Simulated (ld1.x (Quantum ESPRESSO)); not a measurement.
Building the TM potential for Ac (Z = 89) (PBEsol, scalar-relativistic).

The input file (ld1.x (Quantum ESPRESSO) 7.5):

```
&input
   title='Ac', zed=89., rel=1, dft='PBESOL', iswitch=3,
   config='[Rn] 5f-2 6d1 7s2 7p0',
   nld=4, rlderiv=4.35, eminld=-2.0, emaxld=5.0, deld=0.02
 /
 &inputp
   pseudotype=2, tm=.true., lloc=0,
   nlcc=.true., new_core_ps=.true., rcore=1.45,
   file_pseudopw='Ac.UPF', file_wfcaegen='ae.wfc', file_wfcncgen='nc.wfc', file_beta='beta', file_chi='chi'
 /
4
7P  2  1   0.00   0.00  3.75  3.75  0.0
6D  3  2   1.00   0.00  2.95  2.95  0.0
5F  4  3  -2.00  -0.10  4.00  4.00  0.0
7S  1  0   2.00   0.00  2.80  2.80  0.0
 &test
   configts(1)='6d1 7s2 7p0'
 /
```

Command:

```bash
ld1.x < Ac.in > Ac.out
```

The program printed (shortened: banner, matrices, multipoles, cross overlaps and the repeated all-electron block are left out):

```
Program LD1 v.7.5
     --------------------------- All-electron run ----------------------------

     Ac
     scalar relativistic calculation

     atomic number is 89.00
     dft =PBESOL   lsd =0 sic =0 latt =0  beta=0.20 tr2=1.0E-14
     Exchange-correlation= PBESOL
                           (   1   4  10   8   0   0   0)
     mesh =1289 r(mesh) = 100.62127 a.u. xmin = -7.00 dx = 0.01250
     1 Ry =  13.60569312 eV, c = 137.03599908

     n l     nl                  e(Ry)          e(Ha)          e(eV)
     1 0     1S 1( 2.00)     -7870.9369     -3935.4684   -107089.5519
     2 0     2S 1( 2.00)     -1453.0491      -726.5246    -19769.7402
     2 1     2P 1( 6.00)     -1219.7391      -609.8696    -16595.3965
     3 0     3S 1( 2.00)      -362.3297      -181.1649     -4929.7470
     3 1     3P 1( 6.00)      -297.0282      -148.5141     -4041.2748
     4 0     4S 1( 2.00)       -90.0001       -45.0001     -1224.5139
     4 1     4P 1( 6.00)       -68.6513       -34.3257      -934.0486
     3 2     3D 1(10.00)      -237.6072      -118.8036     -3232.8112
     5 0     5S 1( 2.00)       -19.3121        -9.6561      -262.7550
     5 1     5P 1( 6.00)       -12.8668        -6.4334      -175.0611
     4 2     4D 1(10.00)       -46.2327       -23.1164      -629.0286
     6 0     6S 1( 2.00)        -2.9875        -1.4938       -40.6476
     5 2     5D 1(10.00)        -5.8872        -2.9436       -80.1000
     4 3     4F 1(14.00)       -22.1075       -11.0537      -300.7878
     6 1     6P 1( 6.00)        -1.4802        -0.7401       -20.1393
     6 2     6D 1( 1.00)        -0.1668        -0.0834        -2.2697
     7 0     7S 1( 2.00)        -0.2921        -0.1460        -3.9741
     7 1     7P 1( 0.00)        -0.0856        -0.0428        -1.1644

     final scf error:  5.6E-15 reached in  31 iterations

     Etot =  -51394.888394 Ry,  -25697.444197 Ha, -699263.079574 eV

     Ekin =   59714.140018 Ry,   29857.070009 Ha,  812452.264190 eV
     Encl = -129502.244653 Ry,  -64751.122327 Ha,-1761967.799493 eV
     Eh   =   19270.016174 Ry,    9635.008087 Ha,  262181.926533 eV
     Exc  =    -876.799932 Ry,    -438.399966 Ha,  -11929.470804 eV

     normalization and overlap integrals

     s(1S/1S) =  1.000000  <r> =   0.0143  <r2> =    0.0003  r(max) =   0.0086
     s(2S/2S) =  1.000000  <r> =   0.0602  <r2> =    0.0043  r(max) =   0.0510
     s(2P/2P) =  1.000000  <r> =   0.0556  <r2> =    0.0038  r(max) =   0.0428
     s(3S/3S) =  1.000000  <r> =   0.1552  <r2> =    0.0276  r(max) =   0.1439
     s(3P/3P) =  1.000000  <r> =   0.1588  <r2> =    0.0293  r(max) =   0.1457
     s(4S/4S) =  1.000000  <r> =   0.3377  <r2> =    0.1286  r(max) =   0.3203
     s(4P/4P) =  1.000000  <r> =   0.3626  <r2> =    0.1493  r(max) =   0.3409
     s(3D/3D) =  1.000000  <r> =   0.1442  <r2> =    0.0243  r(max) =   0.1193
     s(5S/5S) =  1.000000  <r> =   0.7138  <r2> =    0.5694  r(max) =   0.6696
     s(5P/5P) =  1.000000  <r> =   0.8047  <r2> =    0.7268  r(max) =   0.7493
     s(4D/4D) =  1.000000  <r> =   0.3774  <r2> =    0.1640  r(max) =   0.3452
     s(6S/6S) =  1.000000  <r> =   1.5983  <r2> =    2.8541  r(max) =   1.4533
     s(5D/5D) =  1.000000  <r> =   0.9609  <r2> =    1.0501  r(max) =   0.8597
     s(4F/4F) =  1.000000  <r> =   0.3788  <r2> =    0.1688  r(max) =   0.3009
     s(6P/6P) =  1.000000  <r> =   1.9754  <r2> =    4.3959  r(max) =   1.7531
     s(6D/6D) =  1.000000  <r> =   3.5440  <r2> =   14.9738  r(max) =   2.6482
     s(7S/7S) =  1.000000  <r> =   4.3168  <r2> =   21.0040  r(max) =   3.7579
     s(7P/7P) =  1.000000  <r> =   6.2534  <r2> =   44.7730  r(max) =   5.2011

     ------------------------ End of All-electron run ------------------------

     --------------------- Generating NC pseudopotential ---------------------

      Generating local pot.: lloc=0, matching radius rcloc =   2.8000

      Computing core charge for nlcc:

       r > 1.45 : true rho core
      Core charge pseudized with two Bessel functions
      Integrated core pseudo-charge :  21.61

      Wfc   7P  rcut= 3.711  Using Troullier-Martins method

      Wfc   6D  rcut= 2.963  Using Troullier-Martins method

      Wfc   5F  rcut= 4.000  Using Troullier-Martins method

     ------------------- End of pseudopotential generation -------------------

     Computing logarithmic derivative in   4.33895
     Computing logarithmic derivative in   4.33895
     Computing the partial wave expansion
       no projector for channel:   0
     R is outside the sphere for l=    1 j= 0.00
     R is outside the sphere for l=    2 j= 0.00
     R is outside the sphere for l=    3 j= 0.00

     ---------------------- Testing the pseudopotential ----------------------

     Ac
     scalar relativistic calculation

     atomic number is 89.00   valence charge is  3.00
     dft =PBESOL   lsd =0 sic =0 latt =0  beta=0.20 tr2=1.0E-14
     mesh =1289 r(mesh) = 100.62127 xmin = -7.00 dx = 0.01250

     n l     nl             e AE (Ry)        e PS (Ry)    De AE-PS (Ry)
     3 2     6D   1( 1.00)       -0.16682       -0.16682       -0.00000
     1 0     7S   1( 2.00)       -0.29209       -0.29209       -0.00000
     2 1     7P   1( 0.00)       -0.08558       -0.08558       -0.00000

     eps = 4.4E-16  iter = 18

     Etot =  -51394.888394 Ry,  -25697.444197 Ha, -699263.079574 eV
     Etotps =   -35.496891 Ry,     -17.748445 Ha,    -482.959805 eV

     Ekin =       1.426958 Ry,       0.713479 Ha,      19.414758 eV
     Encl =      -3.531281 Ry,      -1.765640 Ha,     -48.045524 eV
     Ehrt =       1.994762 Ry,       0.997381 Ha,      27.140116 eV
     Ecxc =     -34.275967 Ry,     -17.137984 Ha,    -466.348292 eV
     (Ecc =     -32.919938 Ry,     -16.459969 Ha,    -447.898577 eV)
     Epseu=      -1.111363 Ry,      -0.555681 Ha,     -15.120864 eV

     ---------------------- End of pseudopotential test ----------------------
```

Note: ghost state, extra bound levels that the all-electron valence spectrum of the same l lacks: p at -522.1 eV. A true bound ghost makes a file unfit for plane-wave use.

Generation and configuration tests took about 1.9 s on one core of a shared server CPU.

Transferability test of the new file with ld1.x, input:

```
&input
   title='Ac', zed=89., rel=1, dft='PBESOL', iswitch=2,
   config='[Rn] 5f-2 6d1 7s2 7p0'
 /
 &test
   file_pseudo='Ac.UPF', nconf=8,
   configts(1)='6d1 7s2 7p0',
   configts(2)='6d1 7s1 7p0',
   configts(3)='6d1 7s0 7p0',
   configts(4)='6d1 7s1.5 7p0',
   configts(5)='6d1.5 7s1.5 7p0',
   configts(6)='6d2 7s1 7p0',
   configts(7)='6d0 7s2 7p1',
   configts(8)='6d2 7s0 7p0'
 /
```

```bash
ld1.x < Ac.test.in > Ac.test.out
```

Pseudopotential blocks of its output, shortened (energy terms left out):

```
     ---------------------- Testing the pseudopotential ----------------------

     n l     nl             e AE (Ry)        e PS (Ry)    De AE-PS (Ry)
     3 2     6D   1( 1.00)       -0.16682       -0.16682       -0.00000
     1 0     7S   1( 2.00)       -0.29209       -0.29209       -0.00000
     2 1     7P   1( 0.00)       -0.08558       -0.08558       -0.00000

     eps = 1.7E-15  iter = 16

     Etot =  -51394.888394 Ry,  -25697.444197 Ha, -699263.079575 eV
     Etotps =   -35.496891 Ry,     -17.748445 Ha,    -482.959803 eV

     ---------------------- End of pseudopotential test ----------------------

          ---------------------- Testing the pseudopotential ----------------------

     n l     nl             e AE (Ry)        e PS (Ry)    De AE-PS (Ry)
     3 2     6D   1( 1.00)       -0.54948       -0.54924       -0.00024
     1 0     7S   1( 1.00)       -0.64006       -0.64078        0.00072
     2 1     7P   1( 0.00)       -0.37594       -0.37618        0.00024

     eps = 8.8E-15  iter = 12

     Etot =  -51394.425553 Ry,  -25697.212776 Ha, -699256.782301 eV
     Etotps =   -35.033882 Ry,     -17.516941 Ha,    -476.660241 eV
     dEtot_ae =       0.462841 Ry
     dEtot_ps =       0.463009 Ry,   Delta E=      -0.000168 Ry

     ---------------------- End of pseudopotential test ----------------------

          ---------------------- Testing the pseudopotential ----------------------

     n l     nl             e AE (Ry)        e PS (Ry)    De AE-PS (Ry)
     3 2     6D   1( 1.00)       -0.97990       -0.99390        0.01400  !
     1 0     7S   1( 0.00)       -1.01660       -1.03771        0.02112  !
     2 1     7P   1( 0.00)       -0.69726       -0.70807        0.01081  !

     eps = 6.9E-15  iter =  4

     Etot =  -51393.599605 Ry,  -25696.799803 Ha, -699245.544716 eV
     Etotps =   -34.200882 Ry,     -17.100441 Ha,    -465.326703 eV
     dEtot_ae =       1.288788 Ry
     dEtot_ps =       1.296009 Ry,   Delta E=      -0.007221 Ry

     ---------------------- End of pseudopotential test ----------------------

          ---------------------- Testing the pseudopotential ----------------------

     n l     nl             e AE (Ry)        e PS (Ry)    De AE-PS (Ry)
     3 2     6D   1( 1.00)       -0.35099       -0.35051       -0.00048
     1 0     7S   1( 1.50)       -0.46142       -0.46131       -0.00011
     2 1     7P   1( 0.00)       -0.22555       -0.22544       -0.00011

     eps = 5.6E-15  iter = 16

     Etot =  -51394.700530 Ry,  -25697.350265 Ha, -699260.523558 eV
     Etotps =   -35.309017 Ry,     -17.654509 Ha,    -480.403653 eV
     dEtot_ae =       0.187864 Ry
     dEtot_ps =       0.187874 Ry,   Delta E=      -0.000010 Ry

     ---------------------- End of pseudopotential test ----------------------

          ---------------------- Testing the pseudopotential ----------------------

     n l     nl             e AE (Ry)        e PS (Ry)    De AE-PS (Ry)
     3 2     6D   1( 1.50)       -0.15068       -0.15002       -0.00066
     1 0     7S   1( 1.50)       -0.28036       -0.28072        0.00036
     2 1     7P   1( 0.00)       -0.08052       -0.08106        0.00054

     eps = 1.3E-15  iter = 12

     Etot =  -51394.824761 Ry,  -25697.412380 Ha, -699262.213804 eV
     Etotps =   -35.432869 Ry,     -17.716434 Ha,    -482.088742 eV
     dEtot_ae =       0.063633 Ry
     dEtot_ps =       0.064022 Ry,   Delta E=      -0.000389 Ry

     ---------------------- End of pseudopotential test ----------------------

          ---------------------- Testing the pseudopotential ----------------------

     n l     nl             e AE (Ry)        e PS (Ry)    De AE-PS (Ry)
     3 2     6D   1( 2.00)       -0.13641       -0.13531       -0.00110
     1 0     7S   1( 1.00)       -0.26984       -0.27072        0.00088
     2 1     7P   1( 0.00)       -0.07633       -0.07752        0.00120

     eps = 5.2E-15  iter = 14

     Etot =  -51394.759074 Ry,  -25697.379537 Ha, -699261.320091 eV
     Etotps =   -35.366311 Ry,     -17.683155 Ha,    -481.183169 eV
     dEtot_ae =       0.129320 Ry
     dEtot_ps =       0.130580 Ry,   Delta E=      -0.001260 Ry

     ---------------------- End of pseudopotential test ----------------------

          ---------------------- Testing the pseudopotential ----------------------

     n l     nl             e AE (Ry)        e PS (Ry)    De AE-PS (Ry)
     3 2     6D   1( 0.00)       -0.27524       -0.27669        0.00145
     1 0     7S   1( 2.00)       -0.37428       -0.37388       -0.00040
     2 1     7P   1( 1.00)       -0.14227       -0.14072       -0.00156

     eps = 5.9E-15  iter = 15

     Etot =  -51394.781771 Ry,  -25697.390886 Ha, -699261.628900 eV
     Etotps =   -35.388913 Ry,     -17.694457 Ha,    -481.490694 eV
     dEtot_ae =       0.106623 Ry
     dEtot_ps =       0.107978 Ry,   Delta E=      -0.001355 Ry

     ---------------------- End of pseudopotential test ----------------------

          ---------------------- Testing the pseudopotential ----------------------

     n l     nl             e AE (Ry)        e PS (Ry)    De AE-PS (Ry)
     3 2     6D   1( 2.00)       -0.49420       -0.49307       -0.00113
     1 0     7S   1( 0.00)       -0.59546       -0.59720        0.00175
     2 1     7P   1( 0.00)       -0.34448       -0.34640        0.00192

     eps = 8.3E-18  iter =  7

     Etot =  -51394.329786 Ry,  -25697.164893 Ha, -699255.479333 eV
     Etotps =   -34.935972 Ry,     -17.467986 Ha,    -475.328114 eV
     dEtot_ae =       0.558608 Ry
     dEtot_ps =       0.560919 Ry,   Delta E=      -0.002311 Ry

     ---------------------- End of pseudopotential test ----------------------
```
